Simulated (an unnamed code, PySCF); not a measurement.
C$_{6}$H$_{14}$Se, charge +1, doublet, geometry from GFN2-xTB (a state made from the parent by changing its charge; the spin is typed, not shown lowest). Base run: CASSCF(3,3)/STO-3G (PySCF).

Input for PySCF:
```python
from pyscf import gto, scf, mcscf
import numpy

mol = gto.M(
    atom='''
C     2.068106    0.921022    1.099275
C     1.434906   -0.391639    0.658083
C     2.446069   -1.360563    0.081073
Se    0.055060    0.028922   -0.723013
C    -1.520249    0.346811    0.462576
C    -2.438391    1.364596   -0.181887
C    -2.204923   -0.992888    0.697308
H     2.606491    1.391703    0.278831
H     2.783119    0.709167    1.892513
H     1.332504    1.622423    1.490200
H     0.884933   -0.844595    1.488244
H     1.975137   -2.287871   -0.239980
H     3.181940   -1.603074    0.845452
H     2.976669   -0.925220   -0.763675
H    -1.104858    0.729074    1.399663
H    -1.929951    2.311606   -0.353381
H    -2.832533    1.000931   -1.129018
H    -3.282822    1.550083    0.479267
H    -1.532652   -1.727555    1.138004
H    -2.610220   -1.393661   -0.229860
H    -3.032914   -0.840377    1.387616
''',
    basis='sto-3g',
    charge=1,
    spin=1,
    verbose=4,
)

mf = scf.ROHF(mol)
mf.kernel()
mc = mcscf.CASSCF(mf, 3, 3)
mc.fix_spin_(ss=0.75)
mc.kernel()
occ = numpy.linalg.eigvalsh(mc.fcisolver.make_rdm1(mc.ci, mc.ncas, mc.nelecas))[::-1]
ss = mc.fcisolver.spin_square(mc.ci, mc.ncas, mc.nelecas)[0]
print('natural occupations', occ.round(4), ' <S^2>', round(ss, 4))
```

Programs used: unnamed code, PySCF; a row that names a program was run with it.

Variants of this job, named by their change:

```tsv
change	ΔE vs base (kcal/mol)	natural occupations	<S^2> of the state
base	0.000	1.97 1.00 0.03	0.75
orbitals = fixed (CASCI)	9.47	2.00 1.00 0.00	0.75
fix_spin_ = off	0.000	1.97 1.00 0.03	0.75
active space = 5 electrons, 5 orbitals	[?]	[?]	0.75
active space = 7 electrons, 5 orbitals	[?]	[?]	0.75
state_average = 2 states	8.96	-	-
active space = 7 electrons, 8 orbitals	-24.01	1.98 1.97 1.96 1.00 0.04 0.03 0.02 0.00	0.75
conv_tol = 1e-5	0.000	1.97 1.00 0.03	0.75
orbitals = fixed (CASCI); correction = SC-NEVPT2	-201.8	2.00 1.00 0.00	0.75
active space = 9 electrons, 7 orbitals	[?]	[?]	0.75
code = unnamed; correction = SC-NEVPT2, all electrons	-203.7	-	-
```

Question: Complete the blanks.

Answer: 
- active space = 5 electrons, 5 orbitals, ΔE vs base (kcal/mol): -11.08
- active space = 5 electrons, 5 orbitals, natural occupations: 1.97 1.96 1.00 0.04 0.03
- active space = 7 electrons, 5 orbitals, ΔE vs base (kcal/mol): -1.58
- active space = 7 electrons, 5 orbitals, natural occupations: 2.00 2.00 1.97 1.00 0.04
- active space = 9 electrons, 7 orbitals, ΔE vs base (kcal/mol): -13.85
- active space = 9 electrons, 7 orbitals, natural occupations: 2.00 2.00 1.97 1.96 1.00 0.04 0.03

Active orbitals are taken around the Fermi level unless the row says otherwise; CASSCF can end in different local minima, and two programs can end on different orbitals. State-averaged rows give the lowest state.

Open shells are given as the SCF converged; they aren't shown to be the lowest states, and a large step between rows can be another state.
